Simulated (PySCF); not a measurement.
Job file and geometry (Å, from PBE0-D3(BJ)/def2-SVP) of an NMR shielding run on `[CH3][GeH2][N]([SiH3])[SiH3]`, CH11GeNSi2, GIAO B3LYP/pcSseg-1 NMR shielding, non-relativistic, gas phase (PySCF 2.14.0, density-fitted response routines); density fitting, a coarse starting grid and PySCF grid level 2 are the driver's defaults:

```
{"job": {"kind": "nmr", "xc": "B3LYP", "basis": "pcSseg-1", "pop": false}, "charge": 0, "multiplicity": 1}
C     -2.091364    -0.547053     0.372265
Ge    -0.836484     0.804716    -0.247390
N      0.874415     0.335311     0.326659
Si     1.303489    -1.357645     0.388381
Si     2.068582     1.569121     0.651786
H     -3.113872    -0.261904     0.083957
H     -1.868915    -1.526708    -0.075433
H     -2.045127    -0.638455     1.466825
H     -1.144861     2.187436     0.358152
H     -0.855077     0.900073    -1.789086
H      0.796997    -2.074138    -0.825766
H      0.730971    -2.053304     1.584283
H      2.792021    -1.480949     0.435459
H      3.053900     1.061376     1.654794
H      2.830608     1.985302    -0.569875
H      1.388959     2.784109     1.197219
```

Question: What does the program print?

Answer: 
```
coarse grid: 57736 points
cycle   1  E = -2755.2420159600  dE = -6.784e-01  |g| = 1.077e+00  |ddm| = 3.613e+00
cycle   2  E = -2755.0737097495  dE =  1.683e-01  |g| = 1.368e+00  |ddm| = 1.456e+00
cycle   3  E = -2755.3442568592  dE = -2.705e-01  |g| = 2.780e-01  |ddm| = 1.142e+00
cycle   4  E = -2755.3604279020  dE = -1.617e-02  |g| = 7.645e-02  |ddm| = 2.737e-01
cycle   5  E = -2755.3613160972  dE = -8.882e-04  |g| = 1.301e-02  |ddm| = 6.351e-02
cycle   6  E = -2755.3613554602  dE = -3.936e-05  |g| = 3.587e-03  |ddm| = 1.449e-02
cycle   7  E = -2755.3613579247  dE = -2.465e-06  |g| = 1.008e-03  |ddm| = 3.258e-03
final grid: 118184 points
cycle   8  E = -2755.3613512207  dE =  4.554e-08  |g| = 1.228e-03  |ddm| = 3.067e-03
cycle   9  E = -2755.3613508799  dE =  3.407e-07  |g| = 1.717e-03  |ddm| = 2.516e-03
cycle  10  E = -2755.3613515750  dE = -6.951e-07  |g| = 2.379e-04  |ddm| = 1.482e-03
cycle  11  E = -2755.3613515863  dE = -1.129e-08  |g| = 3.912e-05  |ddm| = 2.042e-04
cycle  12  E = -2755.3613515867  dE = -3.615e-10  |g| = 4.397e-06  |ddm| = 4.332e-05
converged SCF energy = -2755.3613515867

GIAO shielding tensors (ppm)
atom      isotropic    diamagn.    paramagn.     s11        s22        s33       span
  0 C      181.500     251.691     -70.192    173.846    182.726    187.927     14.081
  1 Ge    1338.263    2756.381   -1418.118   1226.027   1297.110   1491.650    265.623
  2 N      272.514     333.712     -61.198    263.795    269.564    284.183     20.389
  3 Si     390.226     880.284    -490.058    353.538    356.345    460.794    107.256
  4 Si     382.962     878.892    -495.930    328.176    353.742    466.969    138.793
  5 H       31.087      28.635       2.453     26.158     27.520     39.583     13.425
  6 H       30.517      31.541      -1.024     25.582     28.999     36.969     11.387
  7 H       30.700      30.797      -0.097     26.205     28.274     37.621     11.417
  8 H       26.564      30.149      -3.585     20.024     22.717     36.951     16.927
  9 H       26.456      29.956      -3.500     19.875     22.047     37.447     17.571
 10 H       26.768      30.576      -3.808     23.273     24.999     32.033      8.760
 11 H       26.843      30.288      -3.445     23.106     24.989     32.432      9.326
 12 H       26.692      29.539      -2.848     23.041     25.217     31.818      8.777
 13 H       26.623      28.624      -2.000     22.998     24.914     31.957      8.960
 14 H       26.734      28.599      -1.865     23.014     24.350     32.838      9.824
 15 H       26.763      29.039      -2.276     23.059     25.425     31.804      8.745
```

Question: Turn these shieldings into chemical shifts. δ = σ(ref) − σ, references computed at the same level: 13C (σref 179.24), 29Si (σref 337.86), 1H (σref 31.38) against TMS; 73Ge (σref 1291.94) vs GeMe4; 15N (σref 263.54) vs NH3.

Answer: Averaging equivalent atoms: C 0: -2.3; Ge 1: -46; N 2: -9.0; Si 3/4: -48.7; H 8/9: 4.87; H 10/11/12/13/14/15: 4.65; H 5/6/7: 0.62 ppm. Experimental scales use liquid or dissolved standards, which lie at an offset from isolated NH3 (liquid NH3: subtract about 20 ppm).

Relativistic effects, spin–orbit coupling among them, are left out; they matter for Ge and for the light atoms bonded to it.

Size and cost of the density-fitted run: 178 basis functions, 28 s wall time on 1 thread of an Arm Neoverse V1, shared host.
